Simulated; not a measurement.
Bk II, 96 electrons, occupied as [Rn] 5f9 7s1. All-electron calculation, non-relativistic Kohn-Sham, r2SCAN, spin-polarised, spherical densities, point nucleus; open shells are filled with parallel spins first (spin-orbit coupling, left out, can overturn this in heavy ions); meta-GGA in the generalised Kohn-Sham scheme; relativity is left out, which matters for an element this heavy. Program: a radial shooting solver on a logarithmic mesh with Libxc functionals.

Unscreened Slater integrals over Kohn-Sham orbitals (hartree). They are taken over the spin-up orbitals. Empty in this configuration: 6d.

integral,value
"F0(7s,7s)",0.21160
"F0(7s,5f)",0.26976
"G3(7s,5f)",0.0095252
"F0(7s,6p)",0.26052
"G1(7s,6p)",0.016812
"F0(7s,6s)",0.26333
"G0(7s,6s)",0.0096530
"F0(7s,6d)",0.24195
"G2(7s,6d)",0.071236
"F0(5f,5f)",0.82465
"F2(5f,5f)",0.41036
"F4(5f,5f)",0.26826
"F6(5f,5f)",0.19710
"F0(5f,6p)",0.59320
"F2(5f,6p)",0.24020
"G2(5f,6p)",0.13514
"G4(5f,6p)",0.10262
"F0(5f,6s)",0.64733
"G3(5f,6s)",0.14884
"F0(5f,6d)",0.41071
"F2(5f,6d)",0.11530
"F4(5f,6d)",0.057450
"G1(5f,6d)",0.054868
"G3(5f,6d)",0.042631
"G5(5f,6d)",0.032499
"F0(6p,6p)",0.50820
"F2(6p,6p)",0.27781
"F0(6p,6s)",0.53671
"G1(6p,6s)",0.36870
"F0(6p,6d)",0.38205
"F2(6p,6d)",0.17728
"G1(6p,6d)",0.19988
"G3(6p,6d)",0.12340
"F0(6s,6s)",0.57191
"F0(6s,6d)",0.39273
"G2(6s,6d)",0.12899
"F0(6d,6d)",0.31945
"F2(6d,6d)",0.16261
"F4(6d,6d)",0.10586

Derived for the open shells (J is the average intra-shell exchange parameter used in DFT+U). 5f: F4/F2 = 0.654, F6/F2 = 0.480, J = (286 F2 + 195 F4 + 250 F6)/6435 = 0.03402 hartree.

Cost: the run behind this needed 0.31 s of wall time on one thread (processor not recorded).
